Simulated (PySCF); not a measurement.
Compound: trans-Mo(NH3)2(CO)4, C4H6MoN2O4 (singlet state).
Bonds: Mo1–N2, Mo1–N6, Mo1–C10, Mo1–C12, Mo1–C14, Mo1–C16, C10–O11, C12–O13, C14–O15, C16–O17. Hydrogens: H3, H4, H5 on N2; H7, H8, H9 on N6.

Computed by this run: PBE0-D3(BJ)/def2-SVP geometry optimisation, gas phase, def2 core potentials past Kr (PySCF); density fitting, grid level 1; the optimiser is geomeTRIC in internal coordinates, started from a GFN2-xTB structure with every atom displaced at random (about 0.03 Å).

Geometry at step 2:
```
atom  x, y, z in Å
Mo1     0.0021   -0.0181    0.0069
N2     -0.0342    0.0171    2.2988
H3     -0.4945    0.8458    2.6642
H4      0.9026   -0.0075    2.6802
H5     -0.5334   -0.7930    2.6584
N6      0.0048    0.0080   -2.2884
H7      0.5252    0.8004   -2.6554
H8     -0.9283    0.0192   -2.6955
H9      0.4776   -0.8353   -2.6056
C10     2.0340   -0.0112   -0.0259
O11     3.1895   -0.0009   -0.0239
C12    -2.0096   -0.0062   -0.0023
O13    -3.1579    0.0191   -0.0394
C14     0.0131    2.0162    0.0481
O15     0.0338    3.1645    0.0666
C16    -0.0133   -2.0302   -0.0105
O17    -0.0402   -3.1884   -0.0161
```

Problem. What forces act on the atoms?

Solution. 
```json
{"atom": "Mo1", "Fx (eV/Å)": "0.166", "Fy (eV/Å)": "0.365", "Fz (eV/Å)": "-0.037"}
{"atom": "N2", "Fx (eV/Å)": "-0.120", "Fy (eV/Å)": "-0.169", "Fz (eV/Å)": "-0.294"}
{"atom": "H3", "Fx (eV/Å)": "-0.030", "Fy (eV/Å)": "0.052", "Fz (eV/Å)": "0.056"}
{"atom": "H4", "Fx (eV/Å)": "0.213", "Fy (eV/Å)": "-0.004", "Fz (eV/Å)": "0.177"}
{"atom": "H5", "Fx (eV/Å)": "0.002", "Fy (eV/Å)": "0.002", "Fz (eV/Å)": "0.084"}
{"atom": "N6", "Fx (eV/Å)": "0.092", "Fy (eV/Å)": "-0.147", "Fz (eV/Å)": "0.257"}
{"atom": "H7", "Fx (eV/Å)": "-0.047", "Fy (eV/Å)": "0.051", "Fz (eV/Å)": "-0.080"}
{"atom": "H8", "Fx (eV/Å)": "0.067", "Fy (eV/Å)": "0.017", "Fz (eV/Å)": "-0.045"}
{"atom": "H9", "Fx (eV/Å)": "-0.065", "Fy (eV/Å)": "0.024", "Fz (eV/Å)": "-0.146"}
{"atom": "C10", "Fx (eV/Å)": "-0.072", "Fy (eV/Å)": "-0.031", "Fz (eV/Å)": "0.132"}
{"atom": "O11", "Fx (eV/Å)": "-0.099", "Fy (eV/Å)": "-0.003", "Fz (eV/Å)": "-0.054"}
{"atom": "C12", "Fx (eV/Å)": "0.574", "Fy (eV/Å)": "0.022", "Fz (eV/Å)": "0.007"}
{"atom": "O13", "Fx (eV/Å)": "-0.698", "Fy (eV/Å)": "-0.017", "Fz (eV/Å)": "-0.015"}
{"atom": "C14", "Fx (eV/Å)": "0.035", "Fy (eV/Å)": "-0.729", "Fz (eV/Å)": "-0.138"}
{"atom": "O15", "Fx (eV/Å)": "-0.020", "Fy (eV/Å)": "0.590", "Fz (eV/Å)": "0.053"}
{"atom": "C16", "Fx (eV/Å)": "-0.030", "Fy (eV/Å)": "-0.295", "Fz (eV/Å)": "0.049"}
{"atom": "O17", "Fx (eV/Å)": "0.032", "Fy (eV/Å)": "0.270", "Fz (eV/Å)": "-0.006"}
```

The largest, 0.74 eV/Å, acts on C14; the rms over all components is 0.219 eV/Å. The forces sum to zero within rounding, as they must for an isolated molecule in no field.

Problem. Give the force on C14 in Eh/bohr and in nN.

Solution. 0.743 eV/Å ÷ 51.422 = 0.01444 Eh/bohr, and 0.743 eV/Å × 1.602 = 1.19 nN.

Problem. How far is this geometry from the end of the optimisation?

Solution. 0.023 eV above it, and 0.030 Å rms away after alignment. The bonds farthest from their final lengths, with half the difference of the two atoms' forces along the bond (positive lengthens):

```csv
bond,now (Å),final (Å),force along bond (eV/Å)
Mo1–C14,2.035,2.020,-0.55
Mo1–C10,2.032,2.020,-0.12
Mo1–C16,2.012,2.021,+0.33
Mo1–C12,2.012,2.020,-0.21
N2–H4,1.012,1.018,+0.24
C14–O15,1.149,1.155,+0.66
```

The angle farthest from its final value is Mo1–N6–H9, 107.6° against 112.0°.

Of the 2 listed bonds off by 0.010 Å or more, this force points towards the final length in 2.

The cost below is that of the whole optimisation. Time: 9.5 min of wall time; peak memory 0.95 GiB. Hardware: one thread of an Intel Xeon at 2.50 GHz (shared host).
